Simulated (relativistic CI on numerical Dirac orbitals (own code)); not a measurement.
**Charge states of astatine**

Computed by Dirac-Coulomb-Breit CI, orbitals from a KLI potential per configuration, a model potential for QED, valence Slater integrals scaled by 0.9 (own radial code, finite nucleus).

Each species is treated in one configuration, given outside its closed core. Radial values are for the open shell of highest l, unscaled and averaged over j; ζ includes the Breit term. Labels give the leading LS character, summed over repeated terms.

```
  Ion  Configuration  Its lowest level  LS weight (%)  Next level    E (cm⁻¹)   ζ (cm⁻¹)  ⟨r⟩ (bohr)  ⟨r²⟩ (bohr²)
At⁷²⁺          3s²3p            ²P°1/2            100      ²P°3/2  5.7586e+06  3.837e+06      0.1514       0.02667
At⁷³⁺            3s²               ¹S0            100                                                             
At⁷⁴⁺             3s             ²S1/2            100                                         0.1517       0.02641
At⁷⁵⁺         2s²2p⁶               ¹S0            100                                                             
At⁷⁶⁺         2s²2p⁵            ²P°3/2            100      ²P°1/2   2.149e+07  1.432e+07     0.05673      0.003955
At⁷⁷⁺         2s²2p⁴                 ?              ?           ?           ?          ?           ?             ?
At⁷⁸⁺         2s²2p³   J = 3/2 (mixed)             49      ⁴S°3/2  2.1635e+07  1.467e+07      0.0561      0.003866
At⁷⁹⁺         2s²2p²               ³P0             68         ³P1  2.1914e+07  1.485e+07      0.0558      0.003822
At⁸⁰⁺          2s²2p            ²P°1/2            100      ²P°3/2  2.2563e+07  1.504e+07     0.05551      0.003781
At⁸¹⁺            2s²               ¹S0            100                                                             
At⁸²⁺             2s             ²S1/2            100                                        0.06091      0.004442
At⁸³⁺            1s²               ¹S0            100
```

Question: Fill in the row of At⁷⁷⁺.

Answer: Its lowest level ³P2; LS weight (%) 67; Next level ¹S0; E (cm⁻¹) 573510; ζ (cm⁻¹) 1.45e+07; ⟨r⟩ (bohr) 0.05641; ⟨r²⟩ (bohr²) 0.00391.

Time and hardware: 12 timed runs behind this took 0.05 to 0.07 s of wall time each (median 0.06 s), on one thread (processor not recorded).
